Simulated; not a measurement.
**Abstraction of Cl: C2H3ClSn + C2H5Si2 → C2H3Sn + C2H5ClSi2**

Species: C2H3ClSn `C#[C][SnH2][Cl]`, singlet; C2H5Si2 `[SiH2]C#C[SiH3]`, doublet; C2H3Sn `C#[C][SnH2]`, doublet; C2H5ClSi2 `[SiH3]C#C[SiH2]Cl`, singlet. A radical takes Cl: the energy is the difference in strength between the Sn–Cl bond broken and the Si–Cl bond made.

Shapes, held fixed at every level: PBE0-D4/def2-TZVP. Programs: an electronic-structure code. Electronic energies: no zero-point or thermal term.

```csv
level,kind,ΔE (kJ/mol),core time (sum over the molecules)
HF/def2-TZVPP,Hartree–Fock,-58.7,–
PBE-D4/def2-TZVPP,GGA,-60.1,37 s
PBE0-D4/def2-TZVPP,global hybrid,-61.9,49 s
r2SCAN0-D4/def2-TZVPP,global hybrid,-63.5,69 s
wB97M-V/def2-TZVPP,range-separated hybrid,-74.9,2.3 min
wB97X-V/def2-TZVPP,range-separated hybrid,-65.4,2 min
B2PLYP/def2-TZVPP,double hybrid,-67.7,78 s
```

B2PLYP/def2-TZVPP gives ΔE = -67.7 kJ/mol; the levels span -74.9 to -58.7. The median of the levels is -63.5. No measured value is set beside it here. Spin contamination: C2H5Si2 (⟨S²⟩ up to 0.88). Open shells run unrestricted unless RO is named. For atoms past krypton def2 sets carry core potentials with scalar relativity. Correlated rows may include outer-core shells of Sn, which these sets cover unevenly. Core time is wall time times threads, on shared x86 and Arm servers, and rough.

Run times: 29 timed runs behind this (inputs of 6 to 10 atoms) needed 2.8 s to 2.7 min of wall time each (median 9.5 s), on 2 to 4 threads of Arm Neoverse V1 (where recorded), plus one NVIDIA H100 GPU for 2 of the runs. Some hosts and some GPUs were shared, and the program was a development build.
